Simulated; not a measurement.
C6H14N2Ni⁻, that is Ni(dadMe)Me2 with one electron more, relaxed as a doublet with UKS PBE-D4/def2-SVP, starting from the PBE-D4/def2-SVP geometry of the neutral singlet. Force threshold 0.03 eV/Å.

The highest occupied level of the relaxed charge -1 doublet lies above zero (up to 1.62 eV). By energy differences its removal costs 1.26 eV (each at its own geometry, to the charge 0 singlet, at PBE0-D4/def2-TZVP). The relaxation made no stability test and no search for a lower SCF solution. No other spin state of charge -1 was run.

Start:

```xyz
23

Ni   -0.458   -0.169   -0.336
N     0.262   -0.507    1.440
C    -0.374   -1.240    2.514
C     1.364    0.163    1.705
C     1.904    0.905    0.599
N     1.157    0.916   -0.483
C     1.659    1.572   -1.672
H    -1.407   -0.862    2.661
H     0.181   -1.162    3.474
H    -0.473   -2.309    2.235
H     1.835    0.165    2.706
H     2.884    1.417    0.651
H     2.624    2.094   -1.496
H     1.798    0.820   -2.476
H     0.911    2.297   -2.051
C    -1.276    0.518   -1.932
H    -1.169    1.625   -1.904
H    -2.345    0.274   -2.085
H    -0.712    0.132   -2.812
C    -1.875   -1.461   -0.223
H    -1.471   -2.371    0.274
H    -2.318   -1.765   -1.192
H    -2.700   -1.053    0.404
```

| step | energy (eV) | largest force component (eV/Å) | SCF passes |
| --- | --- | --- | --- |
| 1 | -50444.3127 | 2.498 | 26 |
| 2 | -50444.4379 | 1.127 | 28 |
| 3 | -50444.4680 | 0.092 | 28 |
| 4 | -50444.4698 | 0.078 | 25 |
| 5 | -50444.4757 | 0.051 | 25 |
| 6 | -50444.4778 | 0.056 | 24 |
| 7 | -50444.4795 | 0.090 | 24 |
| 8 | -50444.4805 | 0.060 | 25 |
| 9 | -50444.4816 | 0.032 | 24 |
| 10 | -50444.4820 | 0.048 | 24 |
| 11 | -50444.4821 | 0.030 | 25 |
| 12 | -50444.4823 | 0.010 | 18 |

Force components are those of the run's own axes.

End:

```tsv
atom	x (Å)	y (Å)	z (Å)
Ni1	-0.4980	-0.1415	-0.3369
N2	0.2106	-0.5022	1.4417
C3	-0.3367	-1.3129	2.4906
C4	1.3902	0.1226	1.6681
C5	1.8836	0.8993	0.6132
N6	1.1138	0.9433	-0.5002
C7	1.6145	1.6647	-1.6341
H8	-1.3688	-0.9939	2.7720
H9	0.2867	-1.2823	3.4185
H10	-0.4332	-2.3859	2.1920
H11	1.9158	0.0272	2.6399
H12	2.8396	1.4573	0.6763
H13	2.4703	2.3345	-1.3671
H14	1.9751	0.9876	-2.4513
H15	0.8257	2.2964	-2.1017
C16	-1.1210	0.3471	-2.0973
H17	-1.2294	1.4592	-2.1488
H18	-2.0906	-0.0882	-2.4309
H19	-0.3583	0.0679	-2.8661
C20	-2.0314	-1.2835	-0.0658
H21	-1.6887	-2.3099	0.2152
H22	-2.7328	-1.4000	-0.9235
H23	-2.6369	-0.9068	0.7961
```

By distances, no bond broke or formed. The bond that changes most is C5–N6, from 1.31 to 1.35 Å (atoms count from 1).

No frequencies were taken in this run, so the end may be a saddle point.

It took 41 s on 4 threads of Intel Xeon 6975P-C on a shared host.
